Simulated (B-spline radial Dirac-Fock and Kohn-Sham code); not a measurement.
**X-ray scattering factor of At⁴⁷⁺**

System: the At⁴⁷⁺ ion, [Kr] 4d2.

Input file task.json (cfg lists n, l and occupation; rrms is the nuclear radius in fm):

```json
{"items": [{
  "Z": 85,
  "q": 47,
  "cfg": [[1, 0, 2], [2, 0, 2], [2, 1, 6], [3, 0, 2], [3, 1, 6], [3, 2, 10], [4, 0, 2], [4, 1, 6], [4, 2, 2]],
  "A": 210,
  "rrms": 5.5391,
  "do": ["scatter"],
  "s": [0.0, 0.05, 0.1, 0.15, 0.2, 0.25, 0.3, 0.35, 0.4, 0.45, 0.5, 0.6, 0.7, 0.8, 0.9, 1.0, 1.1, 1.2, 1.4, 1.6, 1.8, 2.0, 2.5, 3.0, 3.5, 4.0, 5.0, 6.0],
  "pz": [0, 0.1, 0.14, 0.19, 0.26, 0.36, 0.5, 0.69, 0.94, 1.3, 1.8, 2.5, 3.4, 4.7, 6.5, 8.9, 12.0, 17.0, 23.0, 32.0, 44.0],
  "hv_scatter": [2000, 5000, 8047.8, 17479.3, 30000, 50000, 100000, 500000]
}]}
```

Launch: `python xray_run.py task.json out`

Model: Dirac-Fock orbitals of the configuration average with a finite nucleus. Program: a radial atomic solver. f₀ is the Fourier transform of the spherical electron density, S the Waller-Hartree incoherent function, and s = sin θ/λ.

```csv
s (Å⁻¹),f₀,S
0,38.000,0.000
0.05,37.966,0.032
0.1,37.863,0.128
0.15,37.694,0.285
0.2,37.459,0.502
0.25,37.161,0.775
0.3,36.802,1.100
0.35,36.385,1.472
0.4,35.916,1.886
0.45,35.397,2.337
0.5,34.833,2.818
0.6,33.589,3.852
0.7,32.225,4.947
0.8,30.781,6.069
0.9,29.295,7.189
1,27.804,8.291
1.1,26.338,9.361
1.2,24.922,10.395
1.4,22.311,12.340
1.6,20.052,14.117
1.8,18.148,15.723
2,16.549,17.162
2.5,13.449,20.133
3,11.007,22.515
3.5,8.975,24.555
4,7.394,26.319
5,5.534,29.121
6,4.671,31.145
```

f₀ starts at the number of electrons, 38, and has fallen to half at s ≈ 1.71 Å⁻¹. The sum of ⟨r²⟩ over the electrons is 1.859 bohr².

Values without a named source are computed, but for edge energies of neutral atoms, which are taken from tables.
